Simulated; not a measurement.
Program: an electronic-structure code.

Input file:

```yaml
crystal:
  periodic: [false, false, false]
  atoms:
    - { symbol: Ge, position_ang: [-0.031808, -0.068494, 0.015691] }
    - { symbol: O, position_ang: [-0.107384, -0.412253, 1.784457] }
    - { symbol: H, position_ang: [-0.354798, 0.287968, 2.281755] }
    - { symbol: Ge, position_ang: [2.274671, -0.008658, -0.780341] }
    - { symbol: H, position_ang: [2.701107, -1.410278, -0.330501] }
    - { symbol: H, position_ang: [2.017101, 0.130399, -2.283821] }
    - { symbol: H, position_ang: [3.023982, 1.103894, -0.03848] }
    - { symbol: O, position_ang: [-0.869517, 1.505278, -0.156371] }
    - { symbol: H, position_ang: [-1.595094, 1.595607, -0.797695] }
    - { symbol: O, position_ang: [-1.070033, -1.268208, -0.836575] }
    - { symbol: H, position_ang: [-1.082811, -2.17566, -0.450667] }
basis:
  gaussian: { orbitals: def2-SVP }
hamiltonian:
  xc: pbe
md:
  timestep: 0.25
  n_steps: 25
  ensemble: nve
  temperature: 1500.0
  initial_velocities: maxwell_boltzmann
  seed: 157168
  masses: [{ species: H, mass: 2.014 }]
  temperature_schedule: [{ n_steps: 10, end_temperature: 100.0 }]
```

Command:

```bash
$ dft run input.yaml --threads 4 --pin off --max-ram 5120MiB --backend cpu --events-out ev --progress --plain --runs-dir out
```

Question: What does the program answer?

Answer: The input was rejected before any iteration.

```
Error: invalid value for `md.temperature_schedule`: only applies to ensemble: nvt_langevin, nvt_nose_hoover or npt_langevin, whose set-point it moves — drop it or switch ensemble
```

Time and hardware: the PBE/def2-SVP dynamics run behind this (11 atoms in its input) lasted 0.03 s of wall time on 4 threads of Intel Xeon Platinum 8259CL (Skylake/Cascade Lake). The host was shared with other jobs. The program was a development build.
